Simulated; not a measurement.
One start relaxed at several levels (unnamed code in def2-TZVP; correlated levels with the program's default frozen cores; r2SCANh unrestricted, CAM-B3LYP unrestricted, MP2 restricted, CCSD(T) restricted): NaF, multiplicity 1.

```xyz
2

Na    -0.4755    -0.3750    -0.6319
F      0.4755     0.3750     0.6319
```
Charge 0, spin multiplicity 1.

MP2 started from a stationary point reached with r2SCANh/def2-TZVP; CCSD(T) started from a stationary point reached with r2SCANh/def2-TZVP. Bonds are judged by distance (1.2 times the sum of covalent radii, 1.32 for bridging hydrogen, 1.5 where pieces are held stiffly; atoms across a flat four-ring of two O, N, S or halogen bridges, and doubly bridged s-block atoms, are not joined).

```tsv
level	first stationary point	lowering from it (kcal/mol)	final structure	point group	F–Na bonds (Å)	lowest mode (cm⁻¹)	rough cost (core-s, shared machine)
r2SCANh	minimum	0.0	same bonds	C∞v	1.923	544	20
CAM-B3LYP	minimum	0.0	same bonds	C∞v	1.915	550	20
MP2	minimum	0.0	same bonds	C∞v	1.926	541	10 (from a pre-relaxed start)
CCSD(T)	minimum	0.0	same bonds	C∞v	[?]	[?]	100 (from a pre-relaxed start)
```

Task: Estimate the withheld CCSD(T) entries.

Result: 
- CCSD(T), F–Na bonds (Å): 1.921
- CCSD(T), lowest mode (cm⁻¹): 545

No other multiplicity that converged ends lower.
r2SCANh, CAM-B3LYP: At the end point <S²> = 0.00.
MP2, CCSD(T): Frozen core orbitals: 2, fewer than the noble-gas cores hold.
